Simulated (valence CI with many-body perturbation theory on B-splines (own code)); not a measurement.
# Which ion has this spectrum?

A relativistic CI+MBPT calculation for an atom or ion with 41 electrons gives these levels (eV):

```csv
J,Parity,E,g
5/2,even,0.00,1.22
5/2,even,89.30,1.32
7/2,even,96.14,1.17
3/2,even,97.31,1.11
11/2,even,97.50,1.09
9/2,even,100.71,1.13
5/2,even,103.16,1.12
7/2,even,105.50,1.05
1/2,even,106.18,1.69
3/2,even,117.28,0.81
5/2,even,184.54,1.35
7/2,even,190.29,1.21
11/2,even,191.02,1.09
9/2,even,191.97,1.14
```

The energies are calculated, and their last digits are not significant.

(1) Which is it?
A. Fm59+
B. No61+
C. Es58+
D. Db64+

## Answers

(1) B. No61+, ground level (4d3/2^4 4d5/2) J=5/2.

Run time: the calculation behind this took 4.6 min of wall time on one thread of Intel Xeon at 2.3 GHz. The host was shared with other jobs, which can slow a run.
